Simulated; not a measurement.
Yb4+, 66 electrons, occupied as [Kr] 4d10 4f12.25 5s1.75 5p6 (fractional occupations, a model configuration). Calculated with a radial shooting solver on a logarithmic mesh with Libxc functionals: Dirac Kohn-Sham, BP86, spin-unpolarised, spherical densities, finite nucleus; open shells fill j = l - 1/2 first; Fermi nuclear charge, rms radius 5.3108 fm.

X-ray form factor f0, the Fourier transform of the density (f0(0) = 66):

sin(theta)/lambda (1/angstrom)  f0 (electrons)
0.05                                    65.463
0.1                                     63.921
0.15                                    61.557
0.2                                     58.625
0.25                                    55.388
0.3                                     52.073
0.4                                     45.803
0.5                                     40.409
0.6                                     35.880
0.8                                     28.745
1                                       23.550
1.25                                    19.233
1.5                                     16.554
2                                       13.063

The calculation behind this took 0.18 s (wall time) on one thread (processor not recorded).
